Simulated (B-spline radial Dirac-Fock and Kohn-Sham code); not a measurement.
Auger decay of the M5 hole in Cf²⁺

System: the Cf²⁺ ion, configuration [Rn] 5f10.

The run's input, task.json:

```json
{"items": [{
  "Z": 98,
  "q": 2,
  "cfg": [[1, 0, 2], [2, 0, 2], [2, 1, 6], [3, 0, 2], [3, 1, 6], [3, 2, 10], [4, 0, 2], [4, 1, 6], [4, 2, 10], [4, 3, 14], [5, 0, 2], [5, 1, 6], [5, 2, 10], [5, 3, 10], [6, 0, 2], [6, 1, 6]],
  "A": 251,
  "rrms": 5.8435,
  "do": ["binding", "quiet", "decay"],
  "holes": ["K", "L1", "L2", "L3", "M1", "M2", "M3", "M4", "M5", "N1", "N2", "N3", "N4", "N5", "N6", "N7"]
}]}
```

Run with: `python xray_run.py task.json out`

Model: a relativistic independent-particle model: LDA orbitals of the hole state, radiative multipoles to third order, Auger rates from the Coulomb interaction with a continuum orbital, Dirac-Fock energies. Program: a radial finite-basis atomic code. Kinetic energies are configuration averages from the vacuum level; the two-hole energies are estimated from single-hole states.

| transition | kinetic energy (eV) | width (meV) | share (%) |
| --- | --- | --- | --- |
| M5-N1N5 | 1435.5 | 127 | 3.1 |
| M5-N2N5 | 1624.6 | 128 | 3.1 |
| M5-N1N7 | 1846.6 | 74.9 | 1.8 |
| M5-N3N5 | 1963.4 | 180 | 4.3 |
| M5-N2N7 | 2036.8 | 50.0 | 1.2 |
| M5-N4N5 | 2260.0 | 262 | 6.3 |
| M5-N5N5 | 2321.0 | 287 | 6.9 |
| M5-N4N7 | 2672.8 | 162 | 3.9 |
| M5-N5N6 | 2717.3 | 253 | 6.1 |
| M5-N5N7 | 2735.9 | 411 | 9.9 |
| M5-N5O2 | 2926.8 | 31.0 | 0.7 |
| M5-N5O3 | 3012.2 | 44.5 | 1.1 |
| M5-N4O5 | 3084.5 | 35.4 | 0.8 |
| M5-N6N7 | 3129.3 | 736 | 17.7 |
| M5-N5O4 | 3131.3 | 52.7 | 1.3 |
| M5-N5O5 | 3144.7 | 96.4 | 2.3 |
| M5-N7N7 | 3146.4 | 501 | 12.0 |
| M5-N5O7 | 3275.2 | 30.2 | 0.7 |
| M5-N6O5 | 3542.3 | 32.0 | 0.8 |
| M5-N7O4 | 3545.2 | 29.9 | 0.7 |
| M5-N7O5 | 3558.4 | 64.1 | 1.5 |
| M5-N6O7 | 3673.2 | 42.2 | 1.0 |
| M5-N7O6 | 3687.2 | 52.6 | 1.3 |
| M5-N7O7 | 3689.1 | 64.6 | 1.6 |

The listed channels hold 90 % of the non-radiative rate. Summed by principal shells, of 4.17 eV in all: MNN 79.7 %, MNO 18.5 %, MOO 1.1 %, MNP 0.7 %.

Values without a named source are computed, but for edge energies of neutral atoms, which are taken from tables.
